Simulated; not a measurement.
Correlation energies from several functionals, in hartree. Species: Cn [Rn] 5f14 6d10 7s2; Pt37+ [Kr] 4d5; Mn+ [Ar] 3d5 4s1; Ba2+ [Xe]. Calculated with a radial shooting solver on a logarithmic mesh with Libxc functionals: non-relativistic Kohn-Sham, exchange-only B88, spin-polarised, spherical densities, point nucleus. Every spin shell is full or empty, so the densities are truly spherical. Functionals are evaluated on that one density, not self-consistently.

functional       Cn    Pt37+       Mn+     Ba2+
PW92        -12.202  -4.9223   -1.9959  -5.2965
VWN5        -12.248  -4.9401   -2.0060  -5.3190
PZ          -12.220  -4.9235   -1.9844  -5.2972
Wigner      -6.0858  -2.1940   -1.1255  -2.9007
Chachiyo    -12.082  -4.8742   -1.9574  -5.2295
PBE         -7.4172  -2.4497   -1.0124  -2.9750
P86         -8.2915  -2.9753   -1.1476  -3.3745
PW91        -7.9217  -2.7357   -1.1064  -3.2140
AM05        -11.578  -4.6017   -1.8312  -4.9432
OP (B88)    -6.1723  -2.2609  -0.99793  -2.7191
TPSS        -7.4124  -2.4547   -1.0135  -2.9769
SCAN        -7.4734  -2.4529   -1.0179  -2.9645
r2SCAN      -7.4734  -2.4652   -1.0260  -2.9839
B95         -9.2830  -3.3904   -1.1961  -3.6558

Time and hardware: 4 timed runs behind this took 0.14 to 0.31 s of wall time each, on one thread (processor not recorded).
